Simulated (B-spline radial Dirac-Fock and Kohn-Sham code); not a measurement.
## Characteristic X-ray lines: Pa³⁵⁺

System: protactinium as Pa³⁵⁺, configuration [Kr] 4d10 4f10.

Level of theory: relaxed Dirac-Fock hole states (ΔSCF) with Breit and QED corrections and a finite nucleus; an atomic code on a B-spline grid. A line energy is the difference of two single-hole energies; the list is a selection of electric-dipole transitions between resolved j subshells. Electron correlation is not included.

```
        line  energy (eV)  wavelength (Å)
 Kβ2' (K-N3)     111720.6         0.11098
Kβ2'' (K-N2)     111487.8         0.11121
  Kβ1 (K-M3)     108461.6         0.11431
  Kβ3 (K-M2)     107625.2         0.11520
  Kα1 (K-L3)      95879.5         0.12931
  Kα2 (K-L2)      92294.1         0.13434
 Lγ3 (L1-N3)      20224.4         0.61304
 Lγ2 (L1-N2)      19991.5         0.62018
 Lγ1 (L2-N4)      19686.3         0.62980
 Lγ5 (L2-N1)      19031.5         0.65147
 Lβ3 (L1-M3)      16965.3         0.73081
 Lβ1 (L2-M4)      16730.8         0.74105
```

Values without a named source are computed, but for edge energies of neutral atoms, which are taken from tables.
